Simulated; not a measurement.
A further run on Al(PMe2H)H3 (C2H10AlP).

```yaml
crystal:
  periodic: [false, false, false]
  atoms:
    - {symbol: Al, position_ang: [-0.713606, -0.032409, -2.172586]}
    - {symbol: P, position_ang: [-0.451288, -0.021069, 0.284053]}
    - {symbol: C, position_ang: [0.531979, -1.440496, 0.923093]}
    - {symbol: C, position_ang: [0.406042, 1.481403, 0.914508]}
    - {symbol: H, position_ang: [-1.615509, -0.068492, 1.116774]}
    - {symbol: H, position_ang: [-0.003140, -2.381495, 0.689264]}
    - {symbol: H, position_ang: [0.707033, -1.372279, 2.014475]}
    - {symbol: H, position_ang: [1.502831, -1.455897, 0.389283]}
    - {symbol: H, position_ang: [1.372764, 1.577137, 0.381581]}
    - {symbol: H, position_ang: [-0.208188, 2.370864, 0.673547]}
    - {symbol: H, position_ang: [0.584711, 1.435742, 2.006471]}
    - {symbol: H, position_ang: [0.887428, 0.004709, -2.436400]}
    - {symbol: H, position_ang: [-1.531001, 1.343400, -2.388220]}
    - {symbol: H, position_ang: [-1.470045, -1.441109, -2.395824]}
basis:
  gaussian: {orbitals: "6-31G*"}
hamiltonian: {xc: {name: wB97X}}
scf: {omitted_lower_state_checks: [starts]}
output: {forces: true}
```

```sh
$ dft run in.yaml --threads 4 --pin off --events-out ev --progress --plain --max-ram 3916MiB
```

Output, abridged:

```
Functional definition: wB97X
936 factors; integrals over basis functions are off by at most 7.7e-4 eV
298 factors; integrals over basis functions are off by at most 5.7e-6 eV
mean field evaluation 1: about -18119.1252 eV, gradient 2.6e1 eV
mean field evaluation 2: about -18120.2568 eV, gradient 1.7e1 eV
mean field evaluation 4: about -18120.9002 eV, gradient 3.5e-1 eV
mean field evaluation 8: about -18121.0619 eV, gradient 3.1e-2 eV
mean field evaluation 16: about -18121.0620 eV, gradient 4.5e-5 eV
mean field -18121.06195388 eV, -665.9367439081 hartree, gradient 4.5e-5 eV, S^2 0.000000; 0 other end points of the search recorded, 0 dependent functions left out
reference -18121.06191457 eV, -665.9367424634 hartree; 25, 25 occupied and 63, 63 virtual orbitals, 936 factors
Total energy: -18121.06191457 eV, -665.9367424634 hartree
Atom 0 at    -0.713606    -0.032409    -2.172586 Å, force     0.005797     0.001967    -0.060675 eV/Å
Atom 1 at    -0.451288    -0.021069     0.284053 Å, force    -0.220116    -0.010356     0.537135 eV/Å
Atom 2 at     0.531979    -1.440496     0.923093 Å, force     0.110550    -0.152252     0.013089 eV/Å
Atom 3 at     0.406042     1.481403     0.914508 Å, force     0.095180     0.161047     0.011362 eV/Å
Atom 4 at    -1.615509    -0.068492     1.116774 Å, force     0.402346     0.016671    -0.299198 eV/Å
Atom 5 at    -0.003140    -2.381495     0.689264 Å, force     0.250934     0.384270     0.119164 eV/Å
Atom 6 at     0.707033    -1.372279     2.014475 Å, force    -0.065938    -0.038248    -0.477832 eV/Å
Atom 7 at     1.502831    -1.455897     0.389283 Å, force    -0.396636    -0.019310     0.253876 eV/Å
Atom 8 at     1.372764     1.577137     0.381581 Å, force    -0.396990    -0.013986     0.252618 eV/Å
Atom 9 at    -0.208188     2.370864     0.673547 Å, force     0.284576    -0.358858     0.122742 eV/Å
Atom 10 at     0.584711     1.435742     2.006471 Å, force    -0.068098     0.029061    -0.478158 eV/Å
Atom 11 at     0.887428     0.004709    -2.436400 Å, force    -0.128211    -0.002454    -0.004168 eV/Å
Atom 12 at    -1.531001     1.343400    -2.388220 Å, force     0.064770    -0.113433     0.003273 eV/Å
Atom 13 at    -1.470045    -1.441109    -2.395824 Å, force     0.061834     0.115880     0.006772 eV/Å
Dipole moment:     0.261933     0.010856     1.139257 e Å
Checks for a lower state left out: starts
```

Hardware: 4 threads of Arm Neoverse V1 on a shared host. Wall time 3.9 s.

The 6-31G sets use Cartesian d functions.
